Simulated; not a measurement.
Ionisation of neutral bohrium, [Rn] 5f14 6d5 7s2, to [Rn] 5f14 6d4 7s2 as the strength of local exchange is varied. All-electron calculation, Dirac Kohn-Sham, Slater X-alpha exchange (alpha = 2/3 is LDA exchange), no correlation, spin-unpolarised, spherical densities, finite nucleus; open shells fill j = l - 1/2 first; Fermi nuclear charge, rms radius 5.97 fm (estimated from 0.836 A^(1/3) + 0.57 fm). Program: a radial shooting solver on a logarithmic mesh with Libxc functionals.

| alpha | E(Bh) (hartree) | exchange (hartree) | IE (eV) | -e of the level emptied (eV) | <r> of it (bohr) |
|---|---|---|---|---|---|
| 0.552 | -41656.4747 | -502.6818 | 5.382 | 1.630 (6d5/2) | 2.530 |
| 0.612 | -41711.1520 | -558.0954 | 5.963 | 2.096 (6d5/2) | 2.458 |
| 0.667 | -41761.3395 | -609.0240 | 6.517 | 2.550 (6d5/2) | 2.400 |
| 1.005 | -42071.1623 | -924.7896 | 10.371 | 5.857 (6d5/2) | 2.137 |
| 1.032 | -42096.0151 | -950.2199 | 10.711 | 6.158 (6d5/2) | 2.120 |

NIST Atomic Spectra Database: 7.7 +/- 0.5 eV (semi-empirical). The Delta-SCF value meets it near alpha = 0.77. Spin polarisation and multiplet splitting are left out, so open shells lie too high by an amount that depends on their filling.

Beside tabulated values, note that spin-unpolarised runs miss the spin-polarisation part of the exchange energy of open shells.

Time and hardware: 10 timed runs behind this needed 0.18 to 0.26 s of wall time each (median 0.24 s), on one thread (processor not recorded).
